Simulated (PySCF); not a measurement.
Cl5W, sextet, geometry from GFN2-xTB of the parent state (such geometries of metal compounds can be far from the true shape) (another spin typed on purpose, not shown lowest) (core potentials on W).

Here is a job for PySCF.
```python
from pyscf import gto, scf

mol = gto.Mole()
mol.atom = '''
    W    -0.000000    0.000000   -0.000000
    Cl    1.845527   -0.408177   -1.167973
    Cl    0.962335   -0.981487    1.863601
    Cl   -0.962335    0.981487   -1.863601
    Cl   -1.635958   -1.502506    0.053472
    Cl   -0.209570    1.910682    1.114501
'''
mol.basis = 'def2-sv(p)'
mol.ecp = {'W': 'def2-sv(p)'}
mol.charge = 0
mol.spin = 5
mol.verbose = 4
mol.build()

mf = scf.UHF(mol)
mf = mf.density_fit(auxbasis='def2-universal-jkfit')
mf.kernel()
```

### Question
Predict the <S^2> from DF-HF/def2-SV(P) (PySCF).

### Answer
8.810

### Question
Give the total energy at the level DF-HF/def2-SV(P).

### Answer
-2363.0480 Eh

### Question
Estimate the number of basis functions that DF-HF/def2-SV(P) returns for this input.

### Answer
115

### Question
What nuclear repulsion energy does DF-HF/def2-SV(P) give?

### Answer
716.9872 Eh

### Question
What HOMO energy does DF-HF/def2-SV(P) give?

### Answer
-8.67 eV

These values belong to the state on which the SCF converged, which isn't shown to be the lowest.
